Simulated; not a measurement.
Reactions of `[F][Al]([SH])[Br]`.

Gas-phase electronic energies from the program, PBE0-D4/def2-TZVP geometries. CCSD(T)/CBS is the MP2 limit (def2-TZVPP, def2-QZVPP) plus CCSD(T) − MP2 in def2-TZVPP, frozen cores. This one scheme is used for every species, atoms too. DFT in def2-TZVPP. No spin–orbit coupling; open shells (•) take unrestricted orbitals. Spin–orbit coupling would lower the free atoms: a little for F. For Br, Ge outer-core shells are correlated without core-valence functions, so the limit isn't a true one: a few kJ/mol of doubt a bond, and 10 to 20 or more in all where bonds break to atoms. Scalar relativity is left out up to krypton. Each species was taken in one conformer, which may not be the lowest.

```tsv
reaction	ωB97M-V (kJ/mol)
`[F][Al]([SH])[Br]` + silanol → `[F][Al]([SH])[O][SiH3]` + HBr	1
`[F][Al]([SH])[Br]` + `OC(Cl)Cl` → `[F][Al]([SH])[Cl]` + `OC(Cl)Br`	-2
`[F][Al]([SH])[Br]` → `[SH][Al][Br]`• + F•	650
`[F][Al]([SH])[Br]` + `[NH2][Ge][OH]` → `[NH2][Al]([F])[SH]` + `[OH][Ge][Br]`	-15
`[F][Al]([SH])[Br]` + `OC[SiH2][SiH3]` → `[F][Al]([SiH3])[SH]` + `OC[SiH2]Br`	46
`[F][Al]([SH])[Br]` + `C=C=C(O)Cl` → `[SH][Al]([Cl])[Br]` + `C=C=C(O)F`	23
`[F][Al]([SH])[Br]` + H₂ → `[SH][AlH][Br]` + H–F	157
`[F][Al]([SH])[Br]` + H₂S → `[SH][Al]([SH])[Br]` + H–F	70
`[F][Al]([SH])[Br]` + HCl → `[F][Al]([Cl])[Br]` + H₂S	-43
`[F][Al]([SH])[Br]` + `OC(O)N[SiH3]` → `[SH][AlH][Br]` + `OC(O)(F)N[SiH3]`	174
```

**Question.** Give the CCSD(T)/CBS values in the same order. (Estimate.)

**Answer.** Computed: 1, -3, 658, -10, 47, 32, 157, 65, -42, 191 kJ/mol.

Largest T1 diagnostic: 0.014, for `[NH2][Ge][OH]`.

Wall-clock times of runs on species here (2 to 12 atoms): PBE0-D4/def2-TZVPP single point (26 runs), 0.05 to 30 s each; B97M-V/def2-TZVPP single point (23 runs), 0.15 to 29 s each; PBE0-D4/def2-TZVP relaxation (26 runs), 0.15 s to 6.1 min each; PBE0-D4/def2-TZVP vibrational analysis (22 runs), 0.15 s to 3.2 min each. They ran on 2 to 4 threads of various AMD EPYC and Arm Neoverse processors (where recorded). Some hosts were shared with other jobs. The program was a development build.
